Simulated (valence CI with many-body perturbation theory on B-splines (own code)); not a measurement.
**Questions on Cf⁶⁵⁺**

Method: valence CI with perturbative core correlation (CI+MBPT): five valence electrons over a frozen Dirac-Fock core [Ar] 3d10, a basis of 11 s, 11 p, 10 d, 8 f, 5 g, 2 h functions for each j, with the one-electron correlation potential Σ1, the two-electron term Σ2, the three-electron term Σ3, Breit, model QED; selected CI, second order for the rest, scaled by the run's own slope (own B-spline code, finite nucleus).

The last digits are not significant, and no measured levels were compared; by estimate large intervals hold to a few tenths of a per cent, small ones and those within an open d or f shell to about a per cent. Among the levels kept, up to 2100 cm⁻¹ of a level comes from second order outside the variational space, and about a tenth of that is noise between levels of different J, which matters for small intervals.

Levels are named by their leading jj configuration (3d3/2^4 stands for four electrons in 3d with j = 3/2), which in mixed levels can hold well under half, so a name can repeat and another be missing.

Rates and lifetimes use the calculated energies. Strong lines usually hold to 10 to 20 %, long lifetimes can be off by a factor of two.

What is the ground level?

(4s^2 4p1/2^2 4p3/2) J=3/2, composition 49 % 4s²4p³ ²P° + 27 % 4s²4p³ ²D° + 23 % 4s²4p³ ⁴S°, g = 1.334.

What is the ionisation energy?

4576.2 eV; NIST lists 4570 ± 30 eV (theoretical).

Name the longest-lived excited levels whose lifetime is computed, and their main decay.

(4s^2 4p1/2 4p3/2 4d5/2) J=9/2 at 766.8 eV lives 10.7 ns, mostly by E2 to (4s^2 4p1/2^2 4d5/2) J=5/2; (4s^2 4p1/2 4p3/2^2) J=5/2 at 437.1 eV lives 3.77 ns, mostly by M1 to (4s^2 4p1/2^2 4p3/2) J=3/2; (4s^2 4p1/2 4p3/2^2) J=1/2 at 447.5 eV lives 2.16 ns, mostly by M1 to (4s^2 4p1/2^2 4p3/2) J=3/2.

Among levels below 1373.7 eV, which E1 lines absorb most strongly from the ground level?

to (4s^2 4p1/2 4p3/2 4d3/2) J=5/2 at 1.768 nm, f = 0.842; to (4s^2 4p1/2 4p3/2 4d3/2) J=3/2 at 1.759 nm, f = 0.800; to (4s 4p1/2^2 4p3/2^2) J=3/2 at 1.991 nm, f = 0.338.

How well does LS coupling describe the low levels?

Among the lowest 20 levels the leading LS term, summed over configurations, holds 55 % on average. For single configurations the figures are 54 % in LS and 98 % in jj coupling. Terms mix most in the J = 5/2 level at 341.7 eV, where the leading one holds 36 %.

Where does the other parity begin?

At (4s^2 4p1/2^2 4d3/2) J=3/2, 243.1 eV.

Timing: a run of the calculation behind this took 4.5 min of wall time on one thread of Arm Neoverse V2. The host was shared with other jobs, which can slow a run.
